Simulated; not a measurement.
Reactions of BrFHInS (`[F][In]([SH])[Br]`).

Computed with an electronic-structure code on PBE0-D4/def2-TZVP structures; ΔE is electronic, products minus reactants. CBS: MP2 limit from def2 TZ/QZ plus the TZ coupled-cluster correction, frozen cores. Elements past krypton have def2 core potentials. For Br, Cd, In outer-core shells are correlated without core-valence functions, which leaves a few kJ/mol of doubt a bond. Scalar relativity is left out up to krypton. One conformer a species, not always the lowest.

Question: Order these by ΔE at CCSD(T)/CBS, lowest first. (An estimate is asked.)
A. `[F][In]([SH])[Br]` + `[CH3][Cd][F]` → `[F][In]([F])[Br]` + `[CH3][Cd][SH]`
B. `[F][In]([SH])[Br]` + `C[Si](N)(O)F` → `[NH2][In]([SH])[Br]` + `C[Si](O)(F)F`
C. `[F][In]([SH])[Br]` + `NBCN` → `[NH2][In]([F])[SH]` + `NBCBr`
D. `[F][In]([SH])[Br]` + `N=C(O)CO` → `[OH][In]([F])[Br]` + `N=C(O)CS`
E. `[F][In]([SH])[Br]` + `B[SiH](C)Cl` → `[CH3][In]([SH])[Br]` + `B[SiH](F)Cl`
F. `[F][In]([SH])[Br]` + `NC1CO1` → `[NH2][In]([F])[Br]` + `SC1CO1`
G. `[F][In]([SH])[Br]` + `OC[SiH2]O[SiH3]` → `[F][In]([SH])[O][SiH3]` + `OC[SiH2]Br`

Answer: E (-78.8 kJ/mol), B (-54.0 kJ/mol), A (+7.5 kJ/mol), D (+24.9 kJ/mol), C (+64.2 kJ/mol), F (+82.3 kJ/mol), G (+100.2 kJ/mol).

Largest T1 diagnostic: 0.015, for `[F][In]([SH])[O][SiH3]`.

Wall-clock times of runs on species here (4 to 13 atoms): PBE0-D4/def2-TZVP relaxation (22 runs), 11 to 94 s each; PBE0-D4/def2-TZVP vibrational analysis (18 runs), 43 s to 5 min each. They ran on 2 to 4 threads of various AMD EPYC, Arm Neoverse and Intel Xeon processors (where recorded). Some hosts were shared, so the times are rough. The program was a development build.
